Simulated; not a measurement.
Species: the berkelium ion Bk2+. Configuration: [Rn] 5f8 7d1 (not the ground configuration).

Calculated with a radial shooting solver on a logarithmic mesh with Libxc functionals: Dirac Kohn-Sham, LDA (Slater exchange, Perdew-Wang correlation), spin-unpolarised, spherical densities, point nucleus; open shells fill j = l - 1/2 first.

Energy parts (hartree):
| part | energy |
|---|---|
| total | -32212.1476 |
| kinetic | 40838.1059 |
| electron-nucleus | -84380.5075 |
| Hartree | 11842.7059 |
| exchange-correlation | -512.4520 |

Orbitals (lengths in bohr, moments of r in powers of bohr; r(max) is where P^2 peaks):
| orbital | occ. | eigenvalue (hartree) | <r^4> | r(max) | <1/r> | small-component weight |
|---|---|---|---|---|---|---|
| 1s1/2 | 2 | -4848.605 | 1.465e-07 | 0.007339 | 136.0 | 1.45e-01 |
| 2s1/2 | 2 | -924.8593 | 0.00001934 | 0.04466 | 34.78 | 3.45e-02 |
| 2p1/2 | 2 | -893.1572 | 0.00001089 | 0.03137 | 34.62 | 3.46e-02 |
| 2p3/2 | 4 | -709.5093 | 0.00002261 | 0.04100 | 24.23 | 2.86e-02 |
| 3s1/2 | 2 | -237.9598 | 0.0006876 | 0.1265 | 12.55 | 1.19e-02 |
| 3p1/2 | 2 | -223.5880 | 0.0005778 | 0.1167 | 12.43 | 1.19e-02 |
| 3p3/2 | 4 | -180.6838 | 0.0009821 | 0.1357 | 9.673 | 1.01e-02 |
| 3d3/2 | 4 | -158.4738 | 0.0006125 | 0.1038 | 9.580 | 9.98e-03 |
| 3d5/2 | 6 | -150.0498 | 0.0007103 | 0.1088 | 9.057 | 9.55e-03 |
| 4s1/2 | 2 | -63.05049 | 0.01360 | 0.2807 | 5.384 | 4.42e-03 |
| 4p1/2 | 2 | -56.48967 | 0.01367 | 0.2762 | 5.266 | 4.31e-03 |
| 4p3/2 | 4 | -44.99647 | 0.02199 | 0.3126 | 4.315 | 3.62e-03 |
| 4d3/2 | 4 | -34.72499 | 0.02232 | 0.2994 | 4.143 | 3.41e-03 |
| 4d5/2 | 6 | -32.65493 | 0.02535 | 0.3096 | 3.958 | 3.25e-03 |
| 4f5/2 | 6 | -19.11209 | 0.02464 | 0.2596 | 3.712 | 2.91e-03 |
| 4f7/2 | 8 | -18.54875 | 0.02618 | 0.2640 | 3.643 | 2.84e-03 |
| 5s1/2 | 2 | -14.97834 | 0.2283 | 0.5746 | 2.431 | 1.50e-03 |
| 5p1/2 | 2 | -12.32755 | 0.2676 | 0.5881 | 2.316 | 1.40e-03 |
| 5p3/2 | 4 | -9.41617 | 0.4363 | 0.6616 | 1.955 | 1.15e-03 |
| 5d3/2 | 4 | -5.56440 | 0.6928 | 0.7049 | 1.736 | 9.37e-04 |
| 5d5/2 | 6 | -5.13123 | 0.8003 | 0.7284 | 1.662 | 8.81e-04 |
| 5f5/2 | 6 | -0.99782 | 5.293 | 0.8848 | 1.152 | 4.55e-04 |
| 5f7/2 | 2 | -0.94020 | 6.037 | 0.9028 | 1.120 | 4.33e-04 |
| 6s1/2 | 2 | -2.82694 | 5.357 | 1.207 | 1.022 | 3.70e-04 |
| 6p1/2 | 2 | -2.03663 | 8.409 | 1.309 | 0.9098 | 2.98e-04 |
| 6p3/2 | 4 | -1.55777 | 15.45 | 1.511 | 0.7598 | 2.20e-04 |
| 7d3/2 | 1 | -0.28421 | 2059 | 5.592 | 0.2146 | 2.27e-05 |
| 7d5/2 | 0 | -0.27749 | 2235 | 5.737 | 0.2109 | 2.22e-05 |

The highest occupied level is 7d3/2 at -7.734 eV. The density falls to 0.001 e/bohr^3 at r = 3.54 bohr.

Cost: the run behind this took 0.3 s (wall time) on one thread of Arm Neoverse N1. The host was shared, so the time is rough.
